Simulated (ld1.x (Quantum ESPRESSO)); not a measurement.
# PBE PAW dataset for nickel, scalar-relativistic all-electron reference.

| Property | Result |
| --- | --- |
| Element | Ni (Z = 28) |
| Generator | ld1.x (Quantum ESPRESSO) 7.5 |
| Type | PAW |
| Functional | PBE |
| Relativity | scalar-relativistic |
| Frozen core | [Ar] |
| Valence charge | 10 |
| Reference configuration | 3d8 4s0 4p0 (charge +2) |
| Partial waves | 4s (bound, empty): rcut 1.90, rcutus 2.40 bohr; 4s channel at -1.25 Ry: rcut 1.90, rcutus 2.40 bohr; 4p (bound, empty): rcut 2.55, rcutus 2.75 bohr; 4p channel at 0.35 Ry: rcut 2.55, rcutus 2.75 bohr; 3d (bound): rcut 0.75, rcutus 0.90 bohr; 3d channel at -0.5 Ry: rcut 0.75, rcutus 0.90 bohr |
| Local potential | all-electron potential smoothed inside 1.00 bohr (lloc = -1) |
| Core correction | Bessel-smoothed model core, default radius (core density twice the valence density) |
| Augmentation charge | GAUSS, radius 0.65 bohr |

All-electron outer shells of the reference configuration (PBE, scalar-relativistic, ld1.x):

```tsv
shell	level (eV)	outermost node (bohr)	outermost maximum (bohr)
3p	-91.10	0.27	0.65
3d	-28.37	–	0.63
4s	-21.65	0.91	2.02
4p	-15.02	0.99	2.44
```

Calculated quality:

- Largest excitation error: -1284 meV (all-electron minus pseudo) for 3d6 4s0 4p0, out of 7 test configurations
- Lowest eigenvalue of the overlap operator: -0.03 (s channel); it is negative, so in a basis up to 400 Ry S is not positive definite and the file is unfit for use

The ghost test of this file was not conclusive. Its overlap operator is not positive definite in a basis up to 400 Ry (lowest eigenvalue s -0.03), so the file is unfit for use: the generalised eigenproblem breaks down once the basis is large enough, and its test numbers describe a broken file.

Generation and tests took about 2.4 s on one core of a shared server CPU.
